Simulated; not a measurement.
Results of a calculation; reference values are marked as such.
All-electron atom: Po60+ in [Ar] 3d6 (the NIST ground configuration). Code: a radial shooting solver on a logarithmic mesh with Libxc functionals. Model: scalar-relativistic Kohn-Sham, PBEsol, spin-polarised, spherical densities, finite nucleus; open shells are filled with parallel spins first (spin-orbit coupling, left out, can overturn this in heavy ions); Fermi nuclear charge, rms radius 5.5628 fm.

Normalised radial functions P(r) = r R(r), r in bohr:

```
   r/bohr * 3s up, o 3p up, + 3d down (the largest magnitude, 2.83, reaches the edge; | marks zero, & curves that meet)
 0.001572                             &     *
 0.001952                             &      *
 0.002422                             +o      *
 0.003006                             +o      *
 0.003731                             +o       *
  0.00463                             + o       *
 0.005747                             + o       *
 0.007132                             +  o      *
 0.008852                             +    o   *
  0.01099                             +     o *
  0.01363                             |+   *  o
  0.01692                             |+*       o
    0.021                          *  | +          o
  0.02607                     *       |  +           o
  0.03235                *            |    +          o
  0.04015             *               |       +      o
  0.04983              *              |          +o
  0.06185                   *         |     o         +
  0.07676                          o  *                   +
  0.09526                o            |           *           +
   0.1182       o                     |                     *   +
   0.1467   o                         |                        + *
   0.1821     o                       |                   +    *
    0.226            o                |             +  *
   0.2805                   o         |       +*
   0.3482                         o   |  &
   0.4321                            o|&
   0.5363                             &
```

3s up: eigenvalue -7735.8 eV, 2 radial nodes at r = 0.0183, 0.0775 bohr, <r> = 0.163 bohr, 90 % of the charge inside 0.237 bohr. 3p up: eigenvalue -7027.1 eV, 1 radial node at r = 0.0717 bohr, <r> = 0.163 bohr, 90 % of the charge inside 0.242 bohr. 3d down: eigenvalue -6369.8 eV, 0 radial nodes, <r> = 0.146 bohr, 90 % of the charge inside 0.224 bohr.

The run behind this took 0.14 s on one thread (processor not recorded).
